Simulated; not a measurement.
Reactions of C2H6BFS (`BCSCF`).

Gas-phase electronic energies from the program, PBE0-D4/def2-TZVP geometries. CBS: MP2 limit from def2 TZ/QZ plus the TZ coupled-cluster correction, frozen cores. This one scheme is used for every species, atoms too. DFT in def2-TZVPP. No spin–orbit coupling; open shells (•) take unrestricted orbitals. Spin–orbit coupling would lower the free atoms: a little for B, C, F, S. Each species was taken in one conformer, which may not be the lowest. Close contacts that the SMILES don't draw, and that count in the energies: S···B 2.15 Å in `BCC(F)S`.

```json
{"reaction": "`BCSCF` + `N=C=N` → `BN=C=N` + `CSCF`", "PBE-D4 (kJ/mol)": "-118", "ωB97X-V (kJ/mol)": "-110", "HF/CBS(def2) (kJ/mol)": "-118", "CCSD(T)/CBS(def2) (kJ/mol)": "-111"}
{"reaction": "`BCSCF` + `N#CO` → `BCOC#N` + `FCS`", "PBE-D4 (kJ/mol)": "39", "ωB97X-V (kJ/mol)": "34", "HF/CBS(def2) (kJ/mol)": "22", "CCSD(T)/CBS(def2) (kJ/mol)": "40"}
{"reaction": "`BCSCF` + `N[SiH3]` → `BCN[SiH3]` + `FCS`", "PBE-D4 (kJ/mol)": "38", "ωB97X-V (kJ/mol)": "38", "HF/CBS(def2) (kJ/mol)": "35", "CCSD(T)/CBS(def2) (kJ/mol)": "42"}
{"reaction": "`BCSCF` + `BNC` → `BN(C)CF` + `BCS`", "PBE-D4 (kJ/mol)": "10", "ωB97X-V (kJ/mol)": "3", "HF/CBS(def2) (kJ/mol)": "-1", "CCSD(T)/CBS(def2) (kJ/mol)": "3"}
{"reaction": "`BCSCF` + `NC(F)S` → `BNC(F)S` + `CSCF`", "PBE-D4 (kJ/mol)": "-134", "ωB97X-V (kJ/mol)": "-132", "HF/CBS(def2) (kJ/mol)": "-126", "CCSD(T)/CBS(def2) (kJ/mol)": "-135"}
{"reaction": "`BCSCF` → B• + 2 C• + F• + 6 H• + S•", "PBE-D4 (kJ/mol)": "4057", "ωB97X-V (kJ/mol)": "3979", "HF/CBS(def2) (kJ/mol)": "2934", "CCSD(T)/CBS(def2) (kJ/mol)": "3951"}
{"reaction": "`BCSCF` + `C=CNC` → `BN(C)C=C` + `CSCF`", "PBE-D4 (kJ/mol)": "-153", "ωB97X-V (kJ/mol)": "-151", "HF/CBS(def2) (kJ/mol)": "-144", "CCSD(T)/CBS(def2) (kJ/mol)": "-159"}
{"reaction": "`BCSCF` → `BCC(F)S`", "PBE-D4 (kJ/mol)": "-39", "ωB97X-V (kJ/mol)": "-20", "HF/CBS(def2) (kJ/mol)": "25", "CCSD(T)/CBS(def2) (kJ/mol)": "-22"}
{"reaction": "`BCSCF` + `C[SiH2]F` → `BC[SiH2]F` + `CSCF`", "PBE-D4 (kJ/mol)": "-13", "ωB97X-V (kJ/mol)": "-11", "HF/CBS(def2) (kJ/mol)": "-10", "CCSD(T)/CBS(def2) (kJ/mol)": "-12"}
{"reaction": "`BCSCF` + `CNBN` → `BNBNC` + `CSCF`", "PBE-D4 (kJ/mol)": "-117", "ωB97X-V (kJ/mol)": "-114", "HF/CBS(def2) (kJ/mol)": "-112", "CCSD(T)/CBS(def2) (kJ/mol)": "-118"}
```

Largest T1 diagnostic: 0.017, for `N=C=N`.

Wall-clock times of runs on species here (4 to 13 atoms): PBE-D4/def2-TZVPP single point (21 runs), 0.65 to 3.3 s each on 2 to 4 threads; PBE0-D4/def2-TZVPP single point (21 runs), 0.6 to 3.5 s each on 2 to 4 threads; wB97X-V/def2-TZVPP single point (21 runs), 1.8 to 10 s each on 2 to 4 threads; PBE0-D4/def2-TZVP relaxation (21 runs), 4 to 80 s each on 2 to 4 threads; CCSD(T)/def2-TZVPP single point (21 runs), 1.9 s to 2.6 min each on 2 to 4 threads, plus one NVIDIA H100 GPU for one of the runs; PBE0-D4/def2-TZVP vibrational analysis (17 runs), 10 s to 2.6 min each on 2 to 4 threads. They ran on various AMD EPYC, Arm Neoverse and Intel Xeon processors (where recorded). Some hosts and some GPUs were shared, and the program was a development build.
